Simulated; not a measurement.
`C[SiH](N)[SiH2]O` + `FBBr` → `O[SiH2]B(F)Br` + `C[SiH2]N`  (formal exchange of groups at the Si–Si bond)

Program: an electronic-structure code. Geometries: PBE0-D4/def2-TZVP. ΔE: electronic, gas phase. CCSD(T)/CBS adds triple-zeta CCSD(T) − MP2 to the extrapolated MP2 energy (def2 sets, frozen cores). DFT in def2-TZVPP. For Br outer-core shells are correlated without core-valence functions, which leaves a few kJ/mol of doubt a bond. Scalar relativity is left out up to krypton. Each species was taken in one conformer, which may not be the lowest.

```json
{"species": "`C[SiH](N)[SiH2]O`", "r2SCAN-D4 energy (Eh)": "-752.51414"}
{"species": "`FBBr`", "r2SCAN-D4 energy (Eh)": "-2699.51418"}
{"species": "`O[SiH2]B(F)Br`", "r2SCAN-D4 energy (Eh)": "-3065.46213"}
{"species": "`C[SiH2]N`", "r2SCAN-D4 energy (Eh)": "-386.56190"}
```

Q: Work out ΔE.

A: ΔE = (-3065.46213) + (-386.56190) − (-752.51414) − (-2699.51418) = 0.00429 Eh = +0.12 eV. CCSD(T)/CBS gives +0.09 eV.

Largest T1 diagnostic among the species: 0.012.

In def2-TZVPP, CCSD(T) changes the Hartree–Fock value by +0.10 eV (the triples alone add +0.01 eV) and MP2 changes it by +0.10 eV. The D4 term adds +0.05 eV with B3LYP and +0.03 eV with PBE0; it sums over pairs of atoms, weighted by their polarisabilities, and B3LYP, whose exchange is more repulsive, gets the larger term.

B3LYP here is the variant with VWN-RPA as its local correlation; programs differ in this.

Wall-clock times of runs on species here (4 to 14 atoms): PBE0-D4/def2-TZVPP single point (4 runs), 2.5 to 3.2 s each; PBE0-D4/def2-TZVP vibrational analysis (4 runs), 65 s to 2.8 min each. They ran on 2 to 4 threads of Arm Neoverse V1 or Intel Xeon Platinum 8488C (where recorded). Some hosts were shared, so the times are rough. The program was a development build.
